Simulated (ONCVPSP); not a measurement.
LDA (Perdew-Wang 92) ONCV dataset for Pu, fully relativistic all-electron reference.

Pu (Z = 94), optimised norm-conserving Vanderbilt (ONCV), made with ONCVPSP 4.0.1 (LDA (Perdew-Wang 92), fully relativistic). Core [Xe] 4f14 5d10, reference 5f6 6s2 6p6 7s1 7p1. Waves: 6s+7s: rc 2.70 bohr, ncon 4, nbas 8, qcut 4.5 1/bohr, 2 projectors; 6p+7p: rc 2.70 bohr, ncon 4, nbas 7, qcut 5.9 1/bohr, 2 projectors; d scattering state at 0.02 Ha: rc 2.15 bohr, ncon 4, nbas 7, qcut 4.3 1/bohr, 2 projectors, debl 1.7 Ha; 5f: rc 1.80 bohr, ncon 4, nbas 8, qcut 9.7 1/bohr, 1 projector. Local part: polynomial inside 1.60 bohr (lpopt 2, dvloc0 2 Ha). Core correction: Teter function, fcfact 5.5, rcfact 1.3.

Open shells are filled in proportion to 2j + 1.

In the d channel the program set the typed energies aside and used 0.050, 1.750 Ha (j = l + 1/2; the other j can differ).

- Cutoffs needed: 37 Ha and 41 Ha (the cutoffs (Ha) at which the residual kinetic energy of the hardest occupied pseudo-wave falls to 1 and 0.1 mHa per electron)
- Ghost test: no bound ghost flagged; no localised positive-energy state flagged
- Configuration tests: 1 of 4 tests not solved or not reliable
- rms error of d²Exc/dni dnj: 6.60 mHa without and 3.04 mHa with the model core

Timing: the ONCVPSP run behind this needed 10 s of wall time on one thread (processor not recorded).
